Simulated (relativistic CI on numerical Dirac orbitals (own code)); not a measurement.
# Slater and spin-orbit integrals, Fl58+

Computed by Dirac-Coulomb-Breit CI, orbitals from a KLI potential per configuration, model QED, unscaled Slater integrals (own radial code, finite nucleus).

Slater integrals F^k, G^k are unscaled and averaged over j, outside the closed core [Ar] 3d10; ζ comes from projecting the Hamiltonian with its Breit term on Σ l·s of the shell.

- 4s2 4p6 4d10 4f10: F^2(4f,4f) = 465850, F^4(4f,4f) = 305500, F^6(4f,4f) = 224030, ζ(4f) = 101730 cm⁻¹; <r>(4f) = 0.2283, <r^2>(4f) = 0.0592 (bohr units).
- 4s2 4p6 4d9 4f11: ζ(4d) = 471730, F^2(4f,4f) = 465300, F^4(4f,4f) = 305120, F^6(4f,4f) = 223740, F^2(4d,4f) = 407620, F^4(4d,4f) = 264120, G^1(4d,4f) = 407090, G^3(4d,4f) = 283310, G^5(4d,4f) = 208910, ζ(4f) = 101210 cm⁻¹; <r>(4d) = 0.2461, <r^2>(4d) = 0.06952, <r>(4f) = 0.2285, <r^2>(4f) = 0.05932 (bohr units).
- 4s2 4p6 4d8 4f12: F^2(4d,4d) = 403590, F^4(4d,4d) = 274020, ζ(4d) = 471460, F^2(4f,4f) = 464750, F^4(4f,4f) = 304730, F^6(4f,4f) = 223450, F^2(4d,4f) = 407420, F^4(4d,4f) = 264010, G^1(4d,4f) = 407260, G^3(4d,4f) = 283330, G^5(4d,4f) = 208890, ζ(4f) = 100700 cm⁻¹; <r>(4d) = 0.2463, <r^2>(4d) = 0.06959, <r>(4f) = 0.2287, <r^2>(4f) = 0.05944 (bohr units).

Task: Give the Racah parameters of the d shell in 4s2 4p6 4d8 4f12.

Result: B = F²/49 − 5F⁴/441 = 5130 cm⁻¹ and C = 35F⁴/441 = 21748 cm⁻¹.

Averages of the first 10 configurations, taken without configuration mixing, which lowers the lowest level and can move excited configurations by several eV; other configurations of the list can lie among them:

```json
{"Configuration": "4s2 4p6 4d10 4f10", "Parity": "even", "States": "1001", "Average energy above the lowest level (eV)": "93.6"}
{"Configuration": "4s2 4p6 4d9 4f11", "Parity": "odd", "States": "3640", "Average energy above the lowest level (eV)": "660.7"}
{"Configuration": "4s2 4p6 4d8 4f12", "Parity": "even", "States": "4095", "Average energy above the lowest level (eV)": "1232.3"}
{"Configuration": "4s2 4p6 4d10 4f9 5s", "Parity": "odd", "States": "4004", "Average energy above the lowest level (eV)": "643.7"}
{"Configuration": "4s2 4p5 4d10 4f11", "Parity": "even", "States": "2184", "Average energy above the lowest level (eV)": "1433.7"}
{"Configuration": "4s2 4p6 4d10 4f8 5s2", "Parity": "even", "States": "3003", "Average energy above the lowest level (eV)": "1212.3"}
{"Configuration": "4s2 4p4 4d10 4f12", "Parity": "even", "States": "1365", "Average energy above the lowest level (eV)": "2775.4"}
{"Configuration": "4s 4p6 4d10 4f11", "Parity": "odd", "States": "728", "Average energy above the lowest level (eV)": "2282.0"}
{"Configuration": "4s2 4p5 4d9 4f12", "Parity": "odd", "States": "5460", "Average energy above the lowest level (eV)": "2001.0"}
{"Configuration": "4p6 4d10 4f12", "Parity": "even", "States": "91", "Average energy above the lowest level (eV)": "4475.8"}
```

Run time: the calculation behind this took 1.2 s (wall time) on one thread (processor not recorded).
